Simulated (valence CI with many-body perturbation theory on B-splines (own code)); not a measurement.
**E1 line list for No XCVII**

Calculated by relativistic CI+MBPT: four valence electrons over a frozen Dirac-Fock core [He], radial functions for each j: 11 s, 11 p, 10 d, 8 f, 5 g, 2 h, with the one-electron correlation potential Σ1 (screened to all orders), the two-electron term Σ2, the three-electron term Σ3, Breit, model QED; selected single and double excitations, second order for the rest, scaled by the run's own slope (own B-spline code, finite nucleus).

No measured spectrum was set against this ion. As an estimate, large intervals hold to a few tenths of a per cent, small ones and those within an open d or f shell to about a per cent. Among the levels kept, up to 1000 cm⁻¹ of a level comes from second order outside the variational space, and about a tenth of that is noise between levels of different J, which matters for small intervals.

Lines 101 to 150 of 576 in falling wavelength, among levels below 280440 × 10³ cm⁻¹, chosen from the strongest by gf and those to the six lowest levels. Wavelengths and rates use the calculated energies. Electric multipoles are in the length gauge with retardation, E1 and E2 with the static RPA response of the core. Weak lines are less certain than strong ones. Lines between different terms over intervals too small for the method are left out, as are lines whose strength nearly cancels. The highest levels of a list are the least certain.

Levels are named by their leading jj configuration (3d3/2^4 stands for four electrons in 3d with j = 3/2), which in mixed levels can hold well under half, so a name can repeat and another be missing. Letters in brackets count levels of one name in rising energy.

```csv
λ vac (Å),Upper,Lower,A (s⁻¹),S (a.u.) with core polarisation,S without
5.849,(2s 2p1/2^2 3p3/2) J=1,(2s 2p1/2^2 3s) J=0,2.93e+13,8.68e-03,8.68e-03
5.843,(2p1/2^2 2p3/2 3d3/2) J=3,(2p1/2^2 2p3/2 3p1/2) J=2,3.16e+13,2.18e-02,2.18e-02
5.835,(2s 2p1/2 2p3/2 3d3/2) J=3 [a],(2s 2p1/2 2p3/2 3p1/2) J=2 [a],2.28e+13,1.56e-02,1.56e-02
5.832,(2s^2 2p3/2 3d3/2) J=1,(2s^2 2p3/2 3p1/2) J=1,2.55e+13,7.50e-03,7.50e-03
5.831,(2s 2p1/2 2p3/2 3p3/2) J=1 [a],(2s 2p1/2 2p3/2 3s) J=1 [a],3.45e+13,1.01e-02,1.01e-02
5.829,(2s^2 2p3/2 3d3/2) J=1,(2s^2 2p3/2 3p1/2) J=2,5.31e+12,1.56e-03,1.56e-03
5.828,(2s 2p1/2 2p3/2 3d3/2) J=1 [a],(2s 2p1/2 2p3/2 3p1/2) J=2 [a],4.93e+12,1.44e-03,1.44e-03
5.828,(2s 2p1/2 2p3/2 3d3/2) J=2 [c],(2s 2p1/2 2p3/2 3p1/2) J=2 [c],8.43e+12,4.12e-03,4.12e-03
5.827,(2s 2p1/2 2p3/2 3d3/2) J=2 [c],(2s 2p1/2 2p3/2 3p1/2) J=1 [b],2.21e+13,1.08e-02,1.08e-02
5.826,(2s^2 2p1/2 3d3/2) J=2,(2s^2 2p1/2 3p1/2) J=1,3.15e+13,1.54e-02,1.54e-02
5.824,(2s 2p1/2 2p3/2 3d3/2) J=2 [a],(2s 2p1/2 2p3/2 3p1/2) J=1 [a],1.56e+13,7.60e-03,7.60e-03
5.824,(2p1/2^2 2p3/2 3d3/2) J=1,(2p1/2^2 2p3/2 3p1/2) J=1,2.64e+13,7.73e-03,7.73e-03
5.822,(2s 2p1/2 2p3/2 3d3/2) J=3 [c],(2s 2p1/2 2p3/2 3p1/2) J=2 [c],3.10e+13,2.11e-02,2.11e-02
5.821,(2p1/2^2 2p3/2 3d3/2) J=1,(2p1/2^2 2p3/2 3p1/2) J=2,5.50e+12,1.61e-03,1.61e-03
5.809,(2s 2p1/2 2p3/2 3d3/2) J=4,(2s 2p1/2 2p3/2 3p1/2) J=3,3.17e+13,2.76e-02,2.76e-02
5.804,(2p1/2^2 2p3/2 3p3/2) J=3,(2p1/2^2 2p3/2 3s) J=2,4.10e+13,2.77e-02,2.77e-02
5.802,(2p1/2^2 2p3/2 3p3/2) J=1,(2p1/2^2 2p3/2 3s) J=1,2.45e+13,7.10e-03,7.10e-03
5.802,(2s 2p1/2 2p3/2 3p3/2) J=3 [c],(2s 2p1/2 2p3/2 3s) J=2 [c],3.92e+13,2.65e-02,2.65e-02
5.801,(2s 2p1/2 2p3/2 3d3/2) J=1 [a],(2s 2p1/2 2p3/2 3p1/2) J=1 [a],2.68e+13,7.73e-03,7.73e-03
5.800,(2s 2p1/2 2p3/2 3p3/2) J=2 [b],(2s 2p1/2 2p3/2 3s) J=2 [b],2.51e+13,1.21e-02,1.21e-02
5.799,(2s 2p1/2 2p3/2 3p3/2) J=2 [c],(2s 2p1/2 2p3/2 3s) J=1 [c],3.76e+13,1.81e-02,1.81e-02
5.796,(2s^2 2p3/2 3d3/2) J=0,(2s^2 2p3/2 3p1/2) J=1,3.14e+13,3.01e-03,3.01e-03
5.793,(2s 2p1/2 2p3/2 3p3/2) J=2 [c],(2s 2p1/2 2p3/2 3s) J=2 [c],5.23e+12,2.51e-03,2.51e-03
5.791,(2s 2p1/2 2p3/2 3d3/2) J=1 [c],(2s 2p1/2 2p3/2 3p1/2) J=0,2.15e+13,6.17e-03,6.17e-03
5.789,(2s^2 2p3/2 3p3/2) J=1,(2s^2 2p3/2 3s) J=1,3.78e+13,1.09e-02,1.09e-02
5.789,(2p1/2^2 2p3/2 3d3/2) J=0,(2p1/2^2 2p3/2 3p1/2) J=1,3.25e+13,3.12e-03,3.12e-03
5.788,(2s 2p1/2 2p3/2 3d3/2) J=1 [c],(2s 2p1/2 2p3/2 3p1/2) J=1 [b],6.50e+12,1.87e-03,1.87e-03
5.786,(2s 2p1/2^2 4d5/2) J=3,(2s 2p1/2 2p3/2 3p1/2) J=2 [a],4.52e+12,3.02e-03,3.02e-03
5.779,(2s 2p1/2 2p3/2 3d3/2) J=0 [a],(2s 2p1/2 2p3/2 3p1/2) J=1 [a],3.28e+13,3.12e-03,3.13e-03
5.771,(2s 2p1/2 2p3/2 3p3/2) J=2 [a],(2s 2p1/2 2p3/2 3s) J=1 [a],1.81e+13,8.59e-03,8.59e-03
5.769,(2s 2p1/2 2p3/2 3d3/2) J=3 [b],(2s 2p1/2 2p3/2 3p1/2) J=3,1.22e+13,8.11e-03,8.11e-03
5.762,(2p1/2^2 2p3/2 3p3/2) J=1,(2p1/2^2 2p3/2 3s) J=2,5.18e+12,1.47e-03,1.47e-03
5.755,(2s 2p1/2 2p3/2 3p3/2) J=3 [b],(2s 2p1/2 2p3/2 3s) J=2 [b],1.77e+13,1.17e-02,1.17e-02
5.755,(2s^2 2p3/2 3p3/2) J=3,(2s^2 2p3/2 3s) J=2,4.65e+13,3.06e-02,3.06e-02
5.753,(2s 2p1/2 2p3/2 3p3/2) J=4,(2s 2p1/2 2p3/2 3s) J=3,4.62e+13,3.90e-02,3.91e-02
5.751,(2s 2p1/2 2p3/2 3d3/2) J=2 [b],(2s 2p1/2 2p3/2 3p1/2) J=3,7.47e+12,3.51e-03,3.51e-03
5.749,(2s^2 2p3/2 3p3/2) J=1,(2s^2 2p3/2 3s) J=2,7.90e+12,2.22e-03,2.22e-03
5.749,(2s^2 2p1/2 3d3/2) J=1,(2s^2 2p1/2 3p1/2) J=1,1.14e+13,3.20e-03,3.20e-03
5.747,(2s 2p1/2 2p3/2 3p3/2) J=3 [a],(2s 2p1/2 2p3/2 3s) J=2 [a],4.60e+13,3.02e-02,3.02e-02
5.742,(2s 2p1/2 2p3/2 3d3/2) J=1 [d],(2s 2p1/2 2p3/2 3p1/2) J=2 [c],5.24e+12,1.47e-03,1.47e-03
5.741,(2s 2p1/2 2p3/2 3d3/2) J=1 [d],(2s 2p1/2 2p3/2 3p1/2) J=1 [b],1.02e+13,2.85e-03,2.85e-03
5.738,(2s 2p1/2 2p3/2 3p3/2) J=1 [b],(2s 2p1/2 2p3/2 3s) J=2 [b],3.65e+13,1.02e-02,1.02e-02
5.737,(2s 2p1/2 2p3/2 3d3/2) J=2 [d],(2s 2p1/2 2p3/2 3p1/2) J=2 [c],7.02e+12,3.27e-03,3.27e-03
5.737,(2s 2p1/2 2p3/2 3d3/2) J=2 [d],(2s 2p1/2 2p3/2 3p1/2) J=1 [b],3.96e+12,1.85e-03,1.85e-03
5.730,(2s 2p1/2 2p3/2 3p3/2) J=2 [d],(2s 2p1/2 2p3/2 3s) J=2 [c],1.68e+13,7.78e-03,7.78e-03
5.715,(2p1/2^2 2p3/2 3p3/2) J=2,(2p1/2^2 2p3/2 3s) J=1,2.14e+13,9.87e-03,9.88e-03
5.713,(2s 2p1/2 2p3/2 3p3/2) J=1 [c],(2s 2p1/2 2p3/2 3s) J=1 [c],1.83e+13,5.05e-03,5.05e-03
5.707,(2s^2 2p1/2 3p3/2) J=2,(2s^2 2p1/2 3s) J=1,4.77e+13,2.19e-02,2.19e-02
5.702,(2s 2p1/2^2 3p3/2) J=2,(2s 2p1/2^2 3s) J=1,4.57e+13,2.09e-02,2.09e-02
5.702,(2s 2p1/2 2p3/2 3p3/2) J=0 [a],(2s 2p1/2 2p3/2 3s) J=1 [a],3.99e+13,3.65e-03,3.65e-03
```

Cost: the calculation behind this took 1.7 min (wall time) on one thread of Arm Neoverse V1. The host was shared with other jobs, which can slow a run.
